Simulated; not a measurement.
Species: neutral rhenium. Configuration: [Xe] 4f14 5d5 6s2. Method: non-relativistic Kohn-Sham, TPSS, spin-unpolarised, spherical densities, point nucleus; meta-GGA in the generalised Kohn-Sham scheme; relativity is left out, which matters for an element this heavy; computed with a radial shooting solver on a logarithmic mesh with Libxc functionals.

Normalised radial functions P(r) = r R(r), r in bohr:

| r | 5s | 5d |
|---|---|---|
| 0.001485 | 0.0548 | 0.0000 |
| 0.002062 | 0.0727 | 0.0000 |
| 0.002839 | 0.0941 | 0.0001 |
| 0.00391 | 0.1188 | 0.0001 |
| 0.005385 | 0.1446 | 0.0004 |
| 0.007415 | 0.1664 | 0.0009 |
| 0.01029 | 0.1751 | 0.0023 |
| 0.01418 | 0.1562 | 0.0054 |
| 0.01952 | 0.0943 | 0.0124 |
| 0.02688 | -0.0187 | 0.0271 |
| 0.03702 | -0.1642 | 0.0553 |
| 0.05139 | -0.2765 | 0.1047 |
| 0.07078 | -0.2383 | 0.1711 |
| 0.09747 | 0.0099 | 0.2309 |
| 0.1342 | 0.3310 | 0.2259 |
| 0.1848 | 0.3681 | 0.0905 |
| 0.2566 | -0.0919 | -0.1659 |
| 0.3534 | -0.5741 | -0.3558 |
| 0.4866 | -0.3688 | -0.2674 |
| 0.6702 | 0.4597 | 0.1120 |
| 0.9229 | 1.0755 | 0.5527 |
| 1.271 | 0.9742 | 0.7871 |
| 1.764 | 0.4807 | 0.7319 |
| 2.43 | 0.1359 | 0.5127 |
| 3.346 | 0.0202 | 0.2824 |
| 4.608 | 0.0013 | 0.1164 |
| 6.346 | 0.0000 | 0.0333 |
| 8.809 | 0.0000 | 0.0056 |
| 12.13 | 0.0000 | 0.0005 |
| 16.71 | 0.0000 | 0.0000 |

5s: eigenvalue -70.178 eV, 4 radial nodes at r = 0.0257, 0.0965, 0.244, 0.568 bohr, <r> = 1.14 bohr, 90 % of the charge inside 1.63 bohr. 5d: eigenvalue -6.833 eV, 2 radial nodes at r = 0.210, 0.619 bohr, <r> = 1.85 bohr, 90 % of the charge inside 2.94 bohr.

Run time: the calculation behind this took 0.14 s (wall time) on one thread (processor not recorded).
